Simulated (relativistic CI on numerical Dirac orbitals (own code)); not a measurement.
**Line list: Electric-dipole lines, Md²²⁺**

Method of calculation: Dirac-Coulomb-Breit CI, separate exchange-only KLI orbitals for each configuration, model QED (radiative potential, 1s self-energy scaled to tabulated hydrogen-like ionisation energies), unscaled Slater integrals (own radial code, finite nucleus).

Configuration list (outside the closed core [Kr] 4d10 4f14 5s2): 5p6 5d10 6s, 5p6 5d10 5f, 5p6 5d10 6p, 5p6 5d10 6d, 5p6 5d9 6s 5f, 5p6 5d10 6f, 5p6 5d9 6s2, 5p6 5d10 6g, 5p6 5d10 5g, 5p6 5d9 6s 5g, 5p6 5d10 7s, 5p5 5d10 6s 5f. Double excitations out of closed p, d and f shells are left out; levels of such configurations are missing from the list, as are those of other unlisted configurations, and high levels can miss mixing partners.

```tsv
λ vac (Å)	Lower	Upper	A (s⁻¹)	E lower (cm⁻¹)	E upper (cm⁻¹)
61.765	5p6 5d10 6s 2S_1/2 [1]	5p6 5d9 6s 5f 2P°_3/2 [53]	8.67e+12	0	1619036
61.781	5p6 5d10 6s 2S_1/2 [1]	5p6 5d9 6s 5f 2P°_1/2 [52]	8.59e+12	0	1618621
77.972	5p6 5d9 6s 5f 4H°_11/2 [13]	5p5 5d10 6s 5f 4G_9/2 [80]	5.66e+11	1207714	2490233
78.101	5p6 5d9 6s 5f 2H°_9/2 [14]	5p5 5d10 6s 5f 2G_7/2 [81]	6.43e+11	1211168	2491565
78.187	5p6 5d9 6s 5f 4H°_13/2 [17]	5p5 5d10 6s 5f 4G_11/2 [82]	5.88e+11	1222440	2501420
81.681	5p6 5d9 6s 5f 4H°_7/2 [35]	5p6 5d9 6s 5g 4I_9/2 [97]	9.28e+11	1344682	2568952
81.882	5p6 5d9 6s 5f 4G°_9/2 [19]	5p6 5d9 6s 5g 4H_11/2 [75]	5.35e+11	1228961	2450225
81.937	5p6 5d9 6s 5f 2H°_9/2 [14]	5p6 5d9 6s 5g 2I_11/2 [69]	8.86e+11	1211168	2431623
82.190	5p6 5d9 6s 5f 4H°_11/2 [13]	5p6 5d9 6s 5g 4I_13/2 [67]	7.59e+11	1207714	2424411
82.604	5p6 5d10 5f 2F°_5/2 [2]	5p6 5d10 5g 2G_7/2 [33]	9.09e+11	89922	1300513
83.587	5p6 5d9 6s 5f 2H°_11/2 [23]	5p6 5d9 6s 5g 2I_13/2 [71]	7.52e+11	1240910	2437263
83.675	5p6 5d9 6s 5f 4H°_13/2 [17]	5p6 5d9 6s 5g 4I_15/2 [66]	9.20e+11	1222440	2417544
83.890	5p6 5d9 6s 5f 2H°_11/2 [42]	5p6 5d9 6s 5g 2I_13/2 [100]	9.12e+11	1387359	2579400
84.010	5p6 5d9 6s 5f 4G°_11/2 [25]	5p6 5d9 6s 5g 4H_13/2 [74]	8.10e+11	1258536	2448866
84.029	5p6 5d9 6s 5f 2G°_9/2 [28]	5p6 5d9 6s 5g 2H_11/2 [77]	7.04e+11	1273019	2463079
84.631	5p6 5d10 5f 2F°_7/2 [3]	5p6 5d10 5g 2G_9/2 [34]	8.92e+11	119328	1300927
133.99	5p6 5d10 6p 2P°_1/2 [4]	5p6 5d10 6d 2D_3/2 [6]	2.82e+11	281969	1028289
174.65	5p6 5d10 6d 2D_3/2 [6]	5p6 5d10 6f 2F°_5/2 [50]	2.23e+11	1028289	1600868
187.44	5p6 5d10 6d 2D_5/2 [7]	5p6 5d10 6f 2F°_7/2 [51]	2.02e+11	1080890	1614387
203.62	5p6 5d10 6p 2P°_3/2 [5]	5p6 5d10 6d 2D_5/2 [7]	1.23e+11	589770	1080890
```

Terms are leading LS components. Brackets give the number of a level in order of energy, since labels repeat. The list gives strong lines, with weight on those to low levels, without lines whose two gauges differ by over a factor of 2.5. Levels whose partners in the same complex of configurations lie outside the list can be far off, and so can their lines. Rates are taken at the computed energies, electric ones in the length gauge.

At this charge transitions that keep the count of f electrons are usually good to a few per cent. Levels that differ in their count of f electrons can be misplaced by several ten thousand cm⁻¹, since the correlation energy of f electrons is missing or only estimated; rates across such gaps can be off by orders of magnitude.

Problem. From the table, what is the radiative lifetime of 5p6 5d9 6s 5f 2P°_3/2?

Solution. The listed rates from this level add up to about 8.67e+12 s⁻¹, 100 % of its decay; with all channels τ = 1.15e-13 s.

LS names give the leading component of a level, which can be under half, so a name can repeat, a term be missing and a line seem to break the LS rules.

The calculation behind this took 0.78 s on one thread of Intel Xeon 6975P-C (Granite Rapids). The host was shared with other jobs, which can slow a run.
